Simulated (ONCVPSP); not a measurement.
Np (Z = 93) ONCV: all-electron and pseudo phase curves

ONCVPSP 4.0.1 input, shortened (lines: element, Z, core and valence counts, functional; n l f; lmax; l rc ep ncon nbas qcut; lloc lpopt rc5 dvloc0; l nproj debl; icmod fcfact rcfact), BLYP, scalar-relativistic:

```
  Np 93.00   13    5  -106131      upf
    1    0    2.00
    2    0    2.00
    2    1    6.00
    3    0    2.00
    3    1    6.00
    3    2   10.00
    4    0    2.00
    4    1    6.00
    4    2   10.00
    4    3   14.00
    5    0    2.00
    5    1    6.00
    5    2   10.00
    5    3    4.00
    6    0    2.00
    6    1    6.00
    6    2    1.00
    7    0    2.00
    3
    0    2.20    0.00    4    8    4.70
    1    2.20    0.00    4    7    5.00
    2    3.20    0.00    3    7    4.90
    3    1.95    0.00    3    7   10.50
    4    4    1.50    0.00
    0    3    3.90
    1    1    1.00
    2    1    2.70
    3    2    1.00
    0    0.00    0.00
```

The phase is arctan(r·R′/R) of the radial function R(r), unwrapped; energies in Ha, scanned from -3 to 5 Ha. A pole is an energy at which the radial function vanishes at the test radius. The pseudo phase is shifted by a multiple of π to meet the all-electron one at the reference energy, and phase errors are pseudo minus all-electron; the curves can meet again beyond the range given. Levels narrower than the energy grid can be missing from the lists of poles.

| channel | radius (bohr) | reference energy (Ha) | poles, all-electron | poles, pseudo | unbroken range about the reference energy with phases within 0.05 rad | phase error 1 Ha above the reference energy (rad) |
| --- | --- | --- | --- | --- | --- | --- |
| s | 2.24 | -0.15 | -1.53, 4.16 | -1.53, 4.16 | the whole range | -0.000 |
| p | 2.24 | -0.87 | -0.16 | -0.20, 1.94 | below 0.4 | -0.025 |
| d | 3.24 | -0.08 | 0.29, 2.77 | 0.28, 1.99, 4.15 | below 0.7 | -0.194 |
| f | 1.97 | -0.15 | 0.26 | 0.26 | the whole range | +0.000 |

Phases in the s channel:

```tsv
E (Ha)	all-electron	pseudo
-2.98	1.198	1.198
-2.76	1.124	1.124
-2.54	0.983	0.983
-2.32	0.605	0.605
-2.10	-0.525	-0.525
-1.88	-1.265	-1.265
-1.66	-1.497	-1.497
-1.44	-1.607	-1.607
-1.22	-1.678	-1.678
-1.00	-1.734	-1.734
-0.78	-1.786	-1.786
-0.56	-1.840	-1.840
-0.34	-1.904	-1.904
-0.12	-1.986	-1.986
0.10	-2.103	-2.103
0.32	-2.284	-2.284
0.54	-2.589	-2.589
0.76	-3.076	-3.076
0.98	-3.614	-3.614
1.20	-3.986	-3.986
1.42	-4.204	-4.204
1.64	-4.336	-4.336
1.86	-4.424	-4.424
2.08	-4.485	-4.485
2.30	-4.531	-4.531
2.52	-4.567	-4.567
2.74	-4.596	-4.596
2.96	-4.621	-4.621
3.18	-4.642	-4.642
3.40	-4.660	-4.660
3.62	-4.677	-4.677
3.84	-4.692	-4.692
4.06	-4.706	-4.706
4.28	-4.720	-4.720
4.50	-4.733	-4.733
4.72	-4.747	-4.747
4.94	-4.761	-4.761
```

Run time: the ONCVPSP run behind this needed 4.5 s of wall time on one thread (processor not recorded). The command was `oncvpsp.x < Np.dat > Np.out`.
